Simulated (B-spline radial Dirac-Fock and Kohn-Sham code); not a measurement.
## Rn: input and output of one calculation

ΔSCF core binding energies without Breit or QED terms, calculated with a radial B-spline solver. Keys: rel is the Hamiltonian (dirac, or spin-free x2c and nr, where L3 and M5 stand for the whole 2p and 3d shells), method is hf or an exchange,correlation pair (spin-unpolarised, also for the hole states), nuc the nuclear model, radius_factor scales its radius, rmax is the box in bohr, h the logarithmic mesh step, order the B-spline order, points the quadrature points per cell, c_factor scales the speed of light, and damp, ndamp, maxit and tol steer the iteration. The run stops when the commutator error falls below 10·tol·max(1, Z/10), or the numerical noise floor, and the energy has settled to about 1e-8 Ha; the virial ratio is −V/T.

Input (task.json):

```json
{"items": [{"Z": 86, "q": 0, "cfg": [[1, 0, 2], [2, 0, 2], [2, 1, 6], [3, 0, 2], [3, 1, 6], [3, 2, 10], [4, 0, 2], [4, 1, 6], [4, 2, 10], [4, 3, 14], [5, 0, 2], [5, 1, 6], [5, 2, 10], [6, 0, 2], [6, 1, 6]], "A": 222, "rrms": 5.6915, "do": "settings", "holes": ["K", "L3", "M5"],
  "settings": [{"rel": "dirac", "method": "rpbe,pbe", "nuc": "fermi", "radius_factor": 1.0, "rmax": 45.0, "h": 0.12, "order": 8, "points": 10, "c_factor": 1.0, "maxit": 60, "damp": 0.8, "ndamp": 3, "tol": 1e-08}]}]}
```

Command: `python xray2_run.py task.json out`

Ground-state iterations:

```
iter   energy (Ha)        error
   1   -23611.57978232  1.38e+00
   2   -23612.09735571  9.73e-02
   3   -23612.43398750  5.64e-02
   4   -23612.54710985  3.54e-02
   5   -23612.54940925  3.58e-02
   6   -23612.60767279  5.51e-03
   7   -23612.61029406  1.43e-03
   8   -23612.61065623  2.94e-05
   9   -23612.61065635  1.04e-05
  10   -23612.61065637  6.02e-07
```

The ground state converged in 10 iterations, with total energy -23612.61066 Ha, virial ratio 1.84417 and highest orbital energy -6.75 eV. ΔSCF binding energies: K (1s) 99051.2 eV, L3 (2p3/2) 14611.7 eV, M5 (3d5/2) 2873.5 eV.
